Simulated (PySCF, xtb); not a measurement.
In(H)2(Cl)(OH2) (ClH4InO), SMILES O.[Cl][InH2] (of its parts, which are bonded in the computed structure), neutral, multiplicity 1.

GFN2-xTB run with xtb at its own geometry gives an orbital gap of 5.44 eV and a dipole moment of 3.40 D.

The structure is a stationary point at PBE-D3(BJ)/def2-SVP. The def2 effective core potentials stand for the cores of In; spin–orbit coupling is left out.

What does ωB97X/def2-TZVPD in PySCF give? (An estimate is asked for; the answer gives what the named calculation found.)

gap 11.07 eV (levels -10.46 and 0.61 eV), dipole 3.22 D.
